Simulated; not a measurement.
Species: [Zn(N(CH3)2)2] (charge 0, multiplicity 1).

Task: Give a relaxed geometry from PBE-D3(BJ)/def2-SVP.

Result: One answer among several that fit: the end point of this relaxation, one of several conformers.
Cartesian coordinates (Å) in one orientation:
```xyz
19

Zn     0.058    -0.053    -0.344
N      1.830    -0.174     0.034
C      2.534     0.827     0.799
C      2.704    -1.122    -0.611
H      3.163     0.371     1.606
H      3.232     1.449     0.178
H      1.831     1.528     1.296
H      3.416    -0.646    -1.338
H      3.342    -1.674     0.128
H      2.130    -1.887    -1.174
N     -1.732     0.086    -0.610
C     -2.694    -0.682     0.145
C     -2.304     0.760    -1.750
H     -3.526    -0.041     0.535
H     -3.184    -1.492    -0.458
H     -2.224    -1.170     1.024
H     -2.766     0.058    -2.494
H     -3.117     1.471    -1.451
H     -1.541     1.354    -2.295
```
